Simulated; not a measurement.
`BOB[SiH2][AlH2]` + `[SiH3]C[SiH2]Br` → `[AlH2][SiH2]BC[SiH3]` + `BO[SiH2]Br`  (redistribution)

Computed with an electronic-structure code on PBE0-D4/def2-TZVP structures; ΔE is electronic, products minus reactants. CCSD(T)/CBS adds triple-zeta CCSD(T) − MP2 to the extrapolated MP2 energy (def2 sets, frozen cores). Functionals use def2-TZVPP. B3LYP here is the variant with VWN-RPA as its local correlation; programs differ in this. For Br outer-core shells are correlated without core-valence functions, which leaves a few kJ/mol of doubt a bond. Scalar relativity is left out up to krypton. Each species was taken in one conformer, which may not be the lowest.

(1) Is it downhill or uphill in electronic energy at CCSD(T)/CBS, and by how much? (Estimate.)

(2) What do these levels give: B3LYP-D4, ωB97M-V, B2PLYP, PBE, PBE0, B3LYP, HF/def2-TZVPP, SCS-MP2/def2-TZVPP, CCSD/def2-TZVPP, HF/def2-QZVPP, MP2/def2-QZVPP, HF/CBS(def2)? (Best estimate.)

Largest T1 diagnostic among the species: 0.017.

## Answers

(1) Computed: Nearly level: ΔE = +2.7 kJ/mol.

(2) The program gave: B3LYP-D4 10.0, ωB97M-V 5.5, B2PLYP 7.7, PBE 18.1, PBE0 12.4, B3LYP 14.1, HF/def2-TZVPP 2.8, SCS-MP2/def2-TZVPP -0.3, CCSD/def2-TZVPP 1.4, HF/def2-QZVPP 2.2, MP2/def2-QZVPP -0.9, HF/CBS(def2) 2.2 kJ/mol.

The D4 term adds −4.1 kJ/mol with B3LYP and −2.2 kJ/mol with PBE0; it sums over pairs of atoms, weighted by their polarisabilities, and B3LYP, whose exchange is more repulsive, gets the larger term. From PBE to PBE0 (25 % exact exchange), in def2-TZVPP and without D4, ΔE moves by −5.7 kJ/mol.

Wall times of runs on species here (8 to 15 atoms): PBE0-D4/def2-TZVPP single point (4 runs), 2.3 to 5 s each; B97M-V/def2-TZVPP single point (2 runs), 5.5 to 7.5 s each; PBE0-D4/def2-TZVP relaxation (4 runs), 24 s to 2.9 min each; CCSD(T)/def2-TZVPP single point (4 runs), 78 s to 17 min each. They ran on 4 threads of Arm Neoverse V1 or Arm Neoverse V2 (where recorded). Some hosts were shared with other jobs. The program was a development build.
